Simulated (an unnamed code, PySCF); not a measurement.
Energy difference R1 → P1 + P2, each structure at its B3LYP-D3(BJ)/def2-TZVP stationary point, reached from a drawn start (curvature not checked).
R1: CH6O3Si (SMILES C[Si](O)(O)O), charge 0, multiplicity 1.
P1, CH3 (SMILES [CH3]) (charge 0, multiplicity 2):
| atom | x (Å) | y (Å) | z (Å) |
|---|---|---|---|
| C | 0.0000 | 0.0000 | 0.0000 |
| H | 1.0685 | -0.1474 | 0.0293 |
| H | -0.6611 | -0.8516 | -0.0426 |
| H | -0.4073 | 0.9991 | 0.0133 |
P2: H3O3Si (SMILES O[Si](O)O), charge 0, multiplicity 2.

P less R. No zero-point or thermal terms; singlets are restricted closed shells; open shells are unrestricted. One arrangement of each flexible species, with no search for the lowest.

Frozen-core correlation throughout.

Codes used: unnamed code (Gaussian basis) for Hartree–Fock, density functionals and correlated methods; PySCF for the D3/D4 terms. Each number belongs to the level named beside it.

```
level                     reaction energy (eV)
------------------------  --------------------
HF/cc-pV(D+d)Z                           3.377
BLYP/def2-TZVPP                          3.888
revPBE-D3(BJ)/def2-TZVPP                 4.030
B97M-V/def2-TZVPP                        4.354
B3LYP-D3(BJ)/def2-TZVPP                  4.176
wB97M-V/def2-TZVPP                       4.486
B2PLYP-D4/def2-TZVPP                     4.259
SCS-MP2/cc-pV(T+d)Z                          ?
CCSD/cc-pV(T+d)Z                             ?
```

Some entries are withheld; supply them.


- SCS-MP2/cc-pV(T+d)Z, reaction energy (eV): 4.402
- CCSD/cc-pV(T+d)Z, reaction energy (eV): 4.263

The unnamed code is an electronic-structure program.
